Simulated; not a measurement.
Consider the cleavage of the Al–B bond: `CC(F)[BH][AlH2]` + `[NH2][AlH2]` → `[AlH2][NH][AlH2]` + `BC(C)F`.

Program: an electronic-structure code. Geometries: PBE0-D4/def2-TZVP. ΔE: electronic, gas phase. CCSD(T)/CBS adds triple-zeta CCSD(T) − MP2 to the extrapolated MP2 energy (def2 sets, frozen cores). This one scheme is used for every species. Functionals use def2-TZVPP. Each species was taken in one conformer, which may not be the lowest. Close contacts that the SMILES don't draw, and that count in the energies: Al···F 2.07 Å in `CC(F)[BH][AlH2]`.

`CC(F)[BH][AlH2]`:

```xyz
12

C    -0.397    1.118   -1.195
C     0.517    0.169   -0.467
F     0.645    0.711    0.937
B     0.018   -1.293   -0.245
Al   -0.055   -1.003    1.857
H    -0.394    0.857   -2.256
H    -0.057    2.150   -1.089
H    -1.423    1.050   -0.828
H     1.547    0.236   -0.831
H    -0.143   -2.005   -1.189
H     1.161   -1.466    2.776
H    -1.419   -0.524    2.530
```

`[NH2][AlH2]`:

Cartesian coordinates in Å:
```
N -0.451 -0.815 0.106
Al 0.399 0.720 -0.094
H -0.782 -1.393 -0.649
H -0.675 -1.239 0.992
H 0.664 1.232 -1.568
H 0.846 1.495 1.213
```

`[AlH2][NH][AlH2]`:

Z-matrix (Å, degrees):
```
Al
N 1 1.786
H 1 1.585 2 118.9
H 1 1.582 2 117.7 3 180.0
Al 2 1.786 1 129.5 3 179.9
H 2 1.014 1 115.2 3 -0.1
H 5 1.585 2 118.9 1 179.9
H 5 1.582 2 117.7 1 -0.1
```

`BC(C)F`:

Z-matrix (Å, degrees):
```
C
C 1 1.521
F 1 1.398 2 108.5
B 1 1.555 2 113.8 3 126.9
H 1 1.104 2 108.0 3 -114.8
H 2 1.092 1 110.4 3 173.7
H 2 1.091 1 109.9 3 53.7
H 2 1.092 1 111.1 3 -66.0
H 4 1.193 1 121.7 2 -122.9
H 4 1.196 1 117.8 2 57.8
```

```json
{"level": "BLYP", "ΔE (eV)": "-1.03"}
{"level": "CCSD/def2-TZVPP", "ΔE (eV)": "-1.10"}
```

Question: What does CCSD(T)/CBS give? (Best estimate.)

Answer: The calculation gave: -1.04 eV. The listed levels differ from it by 0.01, -0.06 eV.

Largest T1 diagnostic among the species: 0.012.

From PBE to PBE0 (25 % exact exchange), in def2-TZVPP and without D4, ΔE moves by −0.08 eV. In def2-TZVPP, CCSD(T) changes the Hartree–Fock value by +0.22 eV (the triples alone add +0.03 eV) and MP2 changes it by +0.12 eV. Leaving LDA and LC-ωPBE aside and taking each functional with its dispersion term where it has one, the values, not all of them listed here, spread over 0.26 eV, from BHLYP-D4 to PBE-D4. LDA lies +0.08 eV from PBE without D4.

CCSD(T)/CBS has its own doubt, a few kJ/mol and more with outer-core shells, so smaller differences from it don't rank the levels.

Wall times of runs on species here (6 to 12 atoms): PBE-D4/def2-TZVPP single point (4 runs), 1.7 to 2.9 s each; LC-wPBE/def2-TZVPP single point (4 runs), 2 to 3.3 s each; PBE0-D4/def2-TZVPP single point (4 runs), 1.5 to 3.6 s each; PBE0-D4/def2-TZVP relaxation (4 runs), 10 to 32 s each; CCSD(T)/def2-TZVPP single point (4 runs), 8 s to 2.2 min each; PBE0-D4/def2-TZVP vibrational analysis (4 runs), 46 s to 3.3 min each. They ran on 2 to 4 threads of various AMD EPYC, Arm Neoverse and Intel Xeon processors (where recorded). Some hosts were shared, and the program was a development build.
